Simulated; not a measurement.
Reactions of `F[Si](Cl)(Br)Br`.

Calculated with an electronic-structure code (gas phase, PBE0-D4/def2-TZVP geometries, no zero-point term in ΔE). CBS: MP2 limit from def2 TZ/QZ plus the TZ coupled-cluster correction, frozen cores. This one scheme is used for every species. DFT in def2-TZVPP. B3LYP here is the variant with VWN-RPA as its local correlation; programs differ in this. Elements past krypton have def2 core potentials. For Br, In outer-core shells are correlated without core-valence functions, which leaves a few kJ/mol of doubt a bond. Scalar relativity is left out up to krypton. Each species was taken in one conformer, which may not be the lowest.

| reaction | CCSD/CBS(def2) (eV) | PBE-D4 (eV) | B2PLYP (eV) | B3LYP-D4 (eV) |
| --- | --- | --- | --- | --- |
| `F[Si](Cl)(Br)Br` + `[OH][InH][Br]` → `O[Si](F)(Cl)Br` + `[Br][InH][Br]` | -1.40 | -1.22 | -1.39 | -1.38 |
| `F[Si](Cl)(Br)Br` + `C[CH2][In]([OH])[Cl]` → `O[Si](F)(Br)Br` + `C[CH2][In]([Cl])[Cl]` | -1.17 | -1.04 | -1.17 | -1.17 |
| `F[Si](Cl)(Br)Br` + HCl → `Cl[Si](Cl)(Br)Br` + H–F | 0.50 | 0.41 | 0.55 | 0.51 |
| `F[Si](Cl)(Br)Br` + `CC(O)F` → `F[Si](F)(Br)Br` + `CC(O)Cl` | -0.46 | -0.37 | -0.45 | -0.41 |
| `F[Si](Cl)(Br)Br` + `[F][Al]([F])[F]` → `F[Si](F)(Cl)Br` + `[F][Al]([F])[Br]` | -0.39 | -0.31 | -0.39 | -0.36 |

Question: Give the CCSD(T)/CBS values in the same order. (Estimate.)

Answer: The calculation gave: -1.34, -1.12, 0.46, -0.47, -0.36 eV.

Largest T1 diagnostic: 0.014, for `C[CH2][In]([OH])[Cl]`.

Wall-clock times of runs on species here (2 to 11 atoms): PBE-D4/def2-TZVPP single point (16 runs), 0.2 to 11 s each on 2 to 4 threads; PBE0-D4/def2-TZVP vibrational analysis (15 runs), 1.2 s to 3.9 min each on 2 to 4 threads, plus one NVIDIA H100 GPU for one of the runs. They ran on various AMD EPYC, Arm Neoverse and Intel Xeon processors (where recorded). Some hosts and some GPUs were shared, and the program was a development build.
